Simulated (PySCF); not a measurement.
## ThOSe: from a saddle point downhill

PySCF 2.14.0, RKS PBE, Th Stuttgart RSC 1997 with ECP60, O def2-SVP, Se def2-SVP; non-relativistic Hamiltonian with scalar-relativistic core potentials where named; density fitting; no spin-orbit coupling. Relaxed within the symmetry of its start, the geometry (C∞v) is

```xyz
3

Th    0.0000    0.0000    0.5531
O     0.0000    0.0000    2.4206
Se    0.0000    0.0000   -2.0903
```

and its lowest harmonic modes are -98, -98, 254, 827 cm⁻¹ (negative: unstable). It was moved along the lowest mode and relaxed again, within the group Cs that the move left.

Q: Where does it end, and how much lower?

A: In Cs, 0.410 eV lower, after 12 steps:
```xyz
3

Th   -0.6653   -0.0018    0.6355
O     0.5976    0.0016    2.0163
Se    0.3237    0.0009   -1.7684
```

Q: How do the contacts change?

A: 
```
     contact  saddle (Å)  end (Å)
  Th1–O2 (O)       1.868    1.871
Th1–Se3 (Se)       2.643    2.599
```


No frequency check is given for the end, and other unstable modes may remain.

State: singlet.

Cost: 4 timed runs behind this (inputs of 3 atoms) took 16 s to 2 min of wall time each, on 4 threads of Arm Neoverse V2. The hosts were shared with other jobs.
